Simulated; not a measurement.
Consider the isomerisation: `C=C[Si](O)(O)[SiH3]` → `O[SiH2]/C=C\[SiH2]O`.

Isolated molecules relaxed with PBE0-D4/def2-TZVP; ΔE leaves out vibrations. CCSD(T)/CBS adds triple-zeta CCSD(T) − MP2 to the extrapolated MP2 energy (def2 sets, frozen cores). Functionals use def2-TZVPP. Each species was taken in one conformer, which may not be the lowest.

Task: Is it downhill or uphill in electronic energy at CCSD(T)/CBS, and by how much? (An estimate is asked.)

Result: Computed: Uphill: ΔE = +0.15 eV.

Task: What do these levels give: r2SCAN-D4, ωB97M-V, PBE, r2SCAN, HF/def2-TZVPP, HF/CBS(def2)? (An estimate is asked.)

Result: The calculation gave: r2SCAN-D4 0.18, ωB97M-V 0.12, PBE 0.27, r2SCAN 0.19, HF/def2-TZVPP 0.15, HF/CBS(def2) 0.15 eV.

Largest T1 diagnostic among the species: 0.013.

The D4 term adds −0.04 eV with B3LYP and −0.02 eV with PBE0; it sums over pairs of atoms, weighted by their polarisabilities, and B3LYP, whose exchange is more repulsive, gets the larger term.

B3LYP here is the variant with VWN-RPA as its local correlation; programs differ in this.

Wall times of runs on species here (14 atoms): CCSD(T)/def2-TZVPP single point (2 runs), 4.3 to 21 s each; PBE0-D4/def2-TZVP relaxation (2 runs), 65 to 77 s each. They ran on one NVIDIA H100 GPU, with 2 threads of AMD EPYC 7R13. The hosts and some GPUs were shared, so the times are rough. The program was a development build.
